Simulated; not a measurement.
The numbers below are computed, except where a source is named.
Ionisation of Ra, [Rn] 7s2, to Ra+, [Rn] 7s1, under several functionals. Scalar-relativistic Kohn-Sham, spin-polarised, spherical densities, point nucleus; open shells are filled with parallel spins first (spin-orbit coupling, left out, can overturn this in heavy ions); a radial shooting solver on a logarithmic mesh with Libxc functionals.

functional                          E(Ra) (hartree)  Exc (hartree)  IE (eV)  -e(HOMO) (eV)  <r> HOMO (bohr)  IE error (eV)
BLYP                                    -24975.4984      -437.4195    5.267          3.136            4.732         -0.011
OLYP                                    -24982.6130      -444.8355    5.063          2.960            4.824         -0.216
B86b exchange with PBE correlation      -24975.9273      -437.8706    5.300          3.300            4.728         +0.021
PBEsol                                  -24968.0057      -429.9921    5.281          3.307            4.710         +0.002
exchange-only PBE                       -24968.9143      -430.8031    4.701          2.709            4.894         -0.577

NIST Atomic Spectra Database: 5.278 eV (measured). Closest: PBEsol. The Delta-SCF values span 0.60 eV, the total energies 14.61 hartree. The highest occupied level is 7s.

Run times: 10 timed runs behind this took 0.37 to 0.61 s of wall time each (median 0.41 s), on one thread (processor not recorded).
